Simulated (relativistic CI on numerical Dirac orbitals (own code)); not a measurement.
**Og⁶⁵⁺: computed level list**

These numbers are calculated, not measured: Dirac-Coulomb-Breit CI, separate exchange-only KLI orbitals for each configuration, model QED (radiative potential, 1s self-energy scaled to tabulated hydrogen-like ionisation energies up to Z = 110 and extrapolated), unscaled Slater integrals (own radial code, finite nucleus).

CI space (outside the closed core [Ar] 3d10 4p6 4d10): 4s²4f⁷, 4s²4f⁶5s, 4s²4f⁵5s², 4s4f⁸, 4f⁹, 4f⁷5s². Levels of other configurations are missing.

The lowest level is 4s²4f⁷ ⁴D°7/2, with 20 % of that term; Hund's rules for 4s²4f⁷ give ⁸S° with J = 7/2, of which the calculation keeps J, while another term leads.

```tsv
No.	Configuration	Term	J	E (cm⁻¹)	%	Next component (%)	Landé g
1	4s²4f⁷	⁴D°	7/2	0	20	18 ²F°	1.195
2	4s²4f⁷	⁶P°	7/2	367655	25	20 ⁴H°	1.263
3	4s²4f⁷	⁴H°	9/2	432492	23	20 ⁴G°	1.132
4	4s²4f⁷	⁴F°	5/2	436976	22	19 ⁴D°	1.136
5	4s²4f⁷	²L°	17/2	444589	28	27 ⁴K°	1.063
6	4s²4f⁷	²H°	11/2	478275	23	18 ²I°	1.069
7	4s²4f⁷	²F°	7/2	483528	20	18 ⁴D°	1.150
8	4s²4f⁷	²I°	13/2	484605	26	19 ²K°	1.053
9	4s²4f⁷	²G°	9/2	504986	20	17 ²H°	1.098
10	4s²4f⁷	⁴S°	3/2	511432	19	18 ²P°	1.566
11	4s²4f⁷	⁴I°	15/2	517999	22	21 ²K°	1.079
12	4s²4f⁷	⁴H°	11/2	547850	19	18 ²H°	1.113
13	4s²4f⁷	⁴D°	5/2	559034	20	17 ²F°	1.069
14	4s²4f⁷	²I°	13/2	567483	21	19 ⁴H°	1.087
15	4s²4f⁷	²G°	7/2	584265	22	19 ⁴G°	1.021
16	4s²4f⁷	⁴D°	3/2	608826	28	24 ²D°	0.889
17	4s²4f⁷	²H°	9/2	631394	25	24 ²G°	1.008
18	4s²4f⁷	⁴D°	1/2	634635	57	26 ²P°	0.294
19	4s²4f⁷	²F°	5/2	724049	37	26 ⁴G°	0.836
20	4s²4f⁷	⁸S°	7/2	776125	31	15 ²F°	1.293
21	4s²4f⁷	⁶D°	9/2	832733	25	23 ⁶I°	1.176
22	4s²4f⁷	⁶I°	17/2	842226	30	23 ⁴N°	1.064
23	4s²4f⁷	⁶P°	5/2	857179	32	18 ⁴G°	1.242
24	4s²4f⁷	⁶I°	11/2	859184	33	19 ⁴H°	1.107
25	4s²4f⁷	⁶I°	15/2	868090	30	27 ⁴K°	1.093
26	4s²4f⁷	⁶D°	7/2	875820	23	15 ⁶I°	1.085
27	4s²4f⁷	⁶I°	13/2	876377	33	15 ⁴H°	1.089
28	4s²4f⁷	²O°	23/2	876718	46	30 ⁴N°	1.037
29	4s²4f⁷	²M°	19/2	882614	31	28 ⁴N°	1.043
30	4s²4f⁷	⁶F°	3/2	893693	17	17 ⁴F°	1.079
31	4s²4f⁷	⁴H°	13/2	905801	31	22 ⁴L°	1.073
32	4s²4f⁷	⁴G°	11/2	910174	22	22 ⁴K°	1.090
33	4s²4f⁷	²N°	21/2	910866	31	24 ⁴N°	1.040
34	4s²4f⁷	⁴G°	9/2	913815	24	20 ⁴H°	1.065
35	4s²4f⁷	⁶G°	7/2	914000	27	15 ⁴D°	1.109
36	4s²4f⁷	⁶D°	1/2	916999	38	23 ⁴P°	1.853
37	4s²4f⁷	⁴L°	15/2	926416	25	18 ²K°	1.029
38	4s²4f⁷	⁶P°	3/2	928089	32	21 ²D°	1.524
39	4s²4f⁷	⁴H°	11/2	928870	32	23 ⁴I°	1.064
40	4s²4f⁷	²F°	5/2	931910	20	20 ⁴D°	1.068
41	4s²4f⁷	²G°	9/2	943694	18	15 ⁶G°	1.082
42	4s²4f⁷	⁴K°	15/2	946873	26	22 ²K°	1.051
43	4s²4f⁷	⁴K°	11/2	947224	21	21 ⁶G°	1.066
44	4s²4f⁷	⁴G°	7/2	949669	34	18 ²G°	0.979
45	4s²4f⁷	²I°	13/2	951884	18	14 ⁴H°	1.087
```

Energies count from the lowest computed level; ° marks odd parity.

The mean weight of the leading LS term, summed over parents, in these 45 levels is 27 %, and that of the leading jj configuration (from the same eigenvectors) 97 %, so jj coupling describes them better and the LS labels are nominal.

At this charge energies of transitions that change n are usually good to better than 1 %, and those within a shell (Δn = 0) to a few per cent.

LS names give the leading component of a level, which can be under half, so a name can repeat, a term be missing and a line seem to break the LS rules.

Cost: the run behind this took 0.87 s on one thread (processor not recorded).
